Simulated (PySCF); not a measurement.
Run record for `FC(F)(F)[Se][SiH3]`: WP04/3-21G, start guess vsap, damping 0.1 at the start, DIIS from the seventh cycle, full TDDFT, 3 singlets.

Method: TDDFT WP04/3-21G, vertical, gas phase, core orbitals frozen in the response (PySCF 2.14.0, density-fitted response routines). Geometry: GFN2-xTB. The command runs a driver script over a list of jobs; the input below is this job's line of settings and its coordinates in Å.

Command:
```bash
OMP_NUM_THREADS=1 python probes_run.py task.json out
```

Input:
```
{"job": {"kind": "uv", "xc": "WP04", "basis": "3-21G", "nstates": 3, "ntriplets": 2, "tda": false, "scf": {"guess": "vsap", "damp": 0.1}}, "charge": 0, "multiplicity": 1}
F     -0.905095     1.285299     0.739967
C     -1.449100     0.467120    -0.166522
F     -2.656174     0.930171    -0.455761
F     -1.600044    -0.717799     0.433288
Se    -0.358896     0.335608    -1.773491
Si     1.509850    -0.472004    -0.670100
H      1.911643     0.549651     0.291967
H      1.112072    -1.720064    -0.026039
H      2.449305    -0.651990    -1.767360
```

Problem. Predict the output.

Solution. 
```
damping 0.10 in the first 6 cycles
final grid: 87136 points
cycle   1  E = -3036.6832149680  dE =  1.954e-02  |g| = 1.059e+00  |ddm| = 2.973e+00
cycle   2  E = -3036.4267635957  dE =  2.565e-01  |g| = 1.625e+00  |ddm| = 2.958e+00
cycle   3  E = -3036.3186813542  dE =  1.081e-01  |g| = 1.598e+00  |ddm| = 3.278e+00
cycle   4  E = -3035.5633966716  dE =  7.553e-01  |g| = 2.617e+00  |ddm| = 3.859e+00
cycle   5  E = -3035.6148922953  dE = -5.150e-02  |g| = 2.275e+00  |ddm| = 4.316e+00
cycle   6  E = -3031.4545116930  dE =  4.160e+00  |g| = 4.647e+00  |ddm| = 5.835e+00
cycle   7  E = -3010.0371147724  dE =  2.142e+01  |g| = 6.553e+00  |ddm| = 1.917e+01
cycle   8  E = -3028.2821593863  dE = -1.825e+01  |g| = 4.865e+00  |ddm| = 2.005e+01
cycle   9  E = -3036.4546060141  dE = -8.172e+00  |g| = 1.535e+00  |ddm| = 8.177e+00
cycle  10  E = -3036.8174935225  dE = -3.629e-01  |g| = 9.526e-01  |ddm| = 2.561e+00
cycle  11  E = -3037.0404640345  dE = -2.230e-01  |g| = 1.884e-01  |ddm| = 1.390e+00
cycle  12  E = -3037.0455550568  dE = -5.091e-03  |g| = 7.332e-02  |ddm| = 3.034e-01
cycle  13  E = -3037.0474517659  dE = -1.897e-03  |g| = 1.740e-02  |ddm| = 1.475e-01
cycle  14  E = -3037.0475373421  dE = -8.558e-05  |g| = 5.864e-03  |ddm| = 2.446e-02
cycle  15  E = -3037.0475441772  dE = -6.835e-06  |g| = 2.878e-03  |ddm| = 6.902e-03
cycle  16  E = -3037.0475455988  dE = -1.422e-06  |g| = 8.444e-04  |ddm| = 3.126e-03
cycle  17  E = -3037.0475457588  dE = -1.600e-07  |g| = 1.169e-04  |ddm| = 1.067e-03
cycle  18  E = -3037.0475457632  dE = -4.390e-09  |g| = 1.230e-05  |ddm| = 1.938e-04
cycle  19  E = -3037.0475457632  dE = -5.093e-11  |g| = 4.510e-06  |ddm| = 2.684e-05
converged SCF energy = -3037.0475457632

Static polarisability (au): isotropic 48.357, principal 34.029 47.739 63.305

Singlet excitations
state   eV       nm        f      main configurations
  1   5.2035    238.3   0.00473   H->L 1.00
  2   5.8034    213.6   0.00014   H->L+1 1.00
  3   7.4756    165.9   0.03530   H-1->L 0.64, H->L+2 0.20, H-1->L+1 0.10

Triplet excitations (Tamm-Dancoff, eV): 4.6539 5.1913
```

H and L stand for HOMO and LUMO; the number after each pair is its weight.

Problem. Which computed singlet has the largest oscillator strength, and what do all of them sum to?

Solution. State 3 at 7.48 eV (166 nm), f = 0.035; the 3 states sum to 0.040.

Problem. Give the mean polarisability as a volume in Å³, and the ratio of the largest to the smallest principal value.

Solution. 48.357 au × 0.148185 = 7.17 Å³; 63.305/34.029 = 1.86.

In short: SCF converged in 19 cycles with 77 basis and 754 fitting functions; HOMO -8.29 eV, LUMO -2.40 eV; lowest singlet 5.20 eV; lowest triplet 4.65 eV (Tamm–Dancoff); mean polarisability 48.4 au.

 The WP04/3-21G calculation is non-relativistic and has no spin–orbit coupling, an omission that weighs most on selenium.

Time: 6.8 s of wall time; peak memory 0.51 GiB. Hardware: one thread, Arm Neoverse V1 (aarch64), no GPU (shared host).

The values belong to the conformer `[F:1][C:2]([F:3])([F:4])[Se:5][SiH3:6]`: F1–C2–Se5–Si6 60°.
